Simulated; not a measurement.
A nudged elastic band was laid between two geometries of C2H8BFOSi (14 atoms, charge 0, multiplicity 1).

These are results of RKS B3LYP-D4/6-31G*, not measurements.

```yaml
movable_images: 9
climbing_image: yes
spring: 5.0 eV/Å²
optimiser: quadratic models (default)
start_path: IDPP
force_threshold: 0.05 eV/Å
iteration_limit: 51
end_points: relaxed
```

First end point:

```xyz
14
Properties=species:S:1:pos:R:3
C 0.618 -2.644 0.139
B 0.482 -1.092 -0.032
O -0.595 -0.430 0.482
Si -1.023 1.175 0.539
C -0.057 2.234 -0.649
F -0.746 1.684 2.044
H -0.224 -3.102 0.668
H 0.729 -3.130 -0.840
H 1.543 -2.878 0.687
H 1.320 -0.456 -0.622
H -2.485 1.233 0.314
H -0.213 1.906 -1.683
H -0.378 3.279 -0.574
H 1.017 2.193 -0.443
```

Last end point:

```xyz
14
Properties=species:S:1:pos:R:3
C 0.434 -2.730 -0.044
B -0.444 -1.432 -0.068
O 0.096 -0.223 0.268
Si -0.616 1.277 0.369
C 0.576 2.542 -0.289
F -0.907 1.573 1.926
H 1.478 -2.547 0.230
H 0.008 -3.454 0.665
H 0.406 -3.231 -1.022
H -1.607 -1.470 -0.383
H -1.921 1.253 -0.336
H 0.781 2.362 -1.351
H 0.174 3.556 -0.188
H 1.527 2.495 0.251
```

What changes between the two ends?

No bond is made or broken. The dihedral B2–O3–Si4–C5 goes from 16 to -141°.

Give the energies along the band, and the barrier.

The forces met the threshold. The highest image is number 5 of 0 to 10, 2.7 kJ/mol above the first end and 3.8 kJ/mol above the last; the last end lies 1.1 kJ/mol below the first. A vibrational analysis at the climbing image gives one clearly imaginary mode, 53i cm⁻¹: a first-order saddle point.

| image | path coordinate (Å) | energy (kJ/mol) | dihedral B2–O3–Si4–C5 (°) |
| --- | --- | --- | --- |
| 0 | 0.00 | 0.0 | 16 |
| 1 | 0.60 | 0.2 | 3 |
| 2 | 1.20 | 0.8 | -12 |
| 3 | 1.80 | 1.6 | -28 |
| 4 | 2.40 | 2.4 | -45 |
| 5 | 3.00 | 2.7 | -63 |
| 6 | 3.58 | 2.3 | -80 |
| 7 | 4.16 | 1.3 | -97 |
| 8 | 4.75 | 0.0 | -113 |
| 9 | 5.33 | -0.8 | -128 |
| 10 | 5.92 | -1.1 | -141 |

What is the geometry of the highest image?


```xyz
14
Properties=species:S:1:pos:R:3
C 0.621 -2.631 -0.073
B 0.125 -1.191 -0.442
O -0.473 -0.401 0.492
Si -1.065 1.152 0.412
C 0.308 2.350 0.036
F -1.666 1.457 1.872
H 0.450 -2.894 0.976
H 0.120 -3.376 -0.707
H 1.693 -2.735 -0.293
H 0.266 -0.755 -1.561
H -2.190 1.206 -0.552
H 0.743 2.136 -0.947
H -0.049 3.386 0.032
H 1.105 2.267 0.784
```

The run took 3.3 min on 2 threads of Intel(R) Xeon(R) Platinum 8375C CPU @ 2.90GHz (Ice Lake) (shared host), peak memory 0.28 GiB.
